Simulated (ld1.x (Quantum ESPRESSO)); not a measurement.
## protactinium (Pa) TM: all-electron and pseudo phase curves

ld1.x (Quantum ESPRESSO) 7.5 input, shortened:

```
&input
   title='Pa', zed=91., rel=1, dft='PBESOL', iswitch=3,
   config='[Rn] 5f2 6d1 7s1 7p0'
 /
 &inputp
   pseudotype=2, tm=.true., lloc=2,
   nlcc=.true., new_core_ps=.true.
 /
4
6S  1  0   2.00   0.00  2.15  2.15  0.0
6P  2  1   6.00   0.00  1.85  1.85  0.0
5F  4  3   2.00   0.00  1.75  1.75  0.0
6D  3  2   1.00   0.00  4.20  4.20  0.0
 &test
   configts(1)='5f2 6s2 6p6 6d1 7s1 7p0'
 /
```

Occupied shells without a wave of their own: 7s. They enter only through the test configuration that unscreens the potential, and ld1.x also counts them in the model core charge.

The phase is arctan(r·u′/u) with u = r·R(r), unwrapped; energies in Ry, scanned from -6 to 5 Ry. A pole is an energy at which the radial function vanishes at the test radius. The pseudo phase is shifted by a multiple of π to meet the all-electron one at the reference energy, and phase errors are pseudo minus all-electron; the curves can meet again beyond the range given. Levels narrower than the energy grid can be missing from the lists of poles.

| channel | radius (bohr) | reference energy (Ry) | poles, all-electron | poles, pseudo | unbroken range about the reference energy with phases within 0.05 rad | phase error 1 Ry above the reference energy (rad) |
| --- | --- | --- | --- | --- | --- | --- |
| s | 4.57 | -3.80 | -0.25, 2.66 | -0.49, 1.47, 4.37 | below -1.1 | +0.000 |
| p | 4.57 | -2.09 | -2.08, 0.49, 3.70 | -2.08, 0.43, 3.24 | below -0.4 | +0.000 |
| d | 4.57 | -0.58 | -0.42, 1.76 | -0.42, 1.72, 4.92 | below 2.7 | +0.021 |
| f | 4.57 | -0.61 | -0.59, 1.13, 3.78 | -0.59, 1.19, 4.23 | below 0.2 | +0.073 |

The potential misses its own reference levels by up to 1.2 eV, so it is not fit for use. ld1.x takes every shell without a wave as core, so the model core holds the 7s electrons as well and exchange and correlation see them twice. This cancels in the reference configuration, but the file is broken for other ones, and its errors say nothing about a proper core correction.

Phases in the s channel:

```json
{"E (Ry)": "-6.00", "all-electron": "1.475", "pseudo": "1.475"}
{"E (Ry)": "-5.48", "all-electron": "1.470", "pseudo": "1.470"}
{"E (Ry)": "-4.96", "all-electron": "1.464", "pseudo": "1.464"}
{"E (Ry)": "-4.44", "all-electron": "1.456", "pseudo": "1.456"}
{"E (Ry)": "-3.92", "all-electron": "1.446", "pseudo": "1.446"}
{"E (Ry)": "-3.40", "all-electron": "1.435", "pseudo": "1.436"}
{"E (Ry)": "-2.88", "all-electron": "1.419", "pseudo": "1.419"}
{"E (Ry)": "-2.36", "all-electron": "1.394", "pseudo": "1.394"}
{"E (Ry)": "-1.84", "all-electron": "1.351", "pseudo": "1.350"}
{"E (Ry)": "-1.32", "all-electron": "1.240", "pseudo": "1.231"}
{"E (Ry)": "-0.80", "all-electron": "-0.083", "pseudo": "-0.868"}
{"E (Ry)": "-0.28", "all-electron": "-1.559", "pseudo": "-1.682"}
{"E (Ry)": "0.24", "all-electron": "-1.737", "pseudo": "-2.064"}
{"E (Ry)": "0.76", "all-electron": "-2.084", "pseudo": "-4.371"}
{"E (Ry)": "1.28", "all-electron": "-4.192", "pseudo": "-4.668"}
{"E (Ry)": "1.80", "all-electron": "-4.577", "pseudo": "-4.781"}
{"E (Ry)": "2.32", "all-electron": "-4.674", "pseudo": "-4.970"}
{"E (Ry)": "2.84", "all-electron": "-4.731", "pseudo": "-7.199"}
{"E (Ry)": "3.36", "all-electron": "-4.783", "pseudo": "-7.721"}
{"E (Ry)": "3.88", "all-electron": "-4.865", "pseudo": "-7.809"}
{"E (Ry)": "4.40", "all-electron": "-5.172", "pseudo": "-7.856"}
{"E (Ry)": "4.92", "all-electron": "-7.398", "pseudo": "-7.896"}
```

Cost: the calculation behind this needed 5 s of wall time on one thread (processor not recorded).
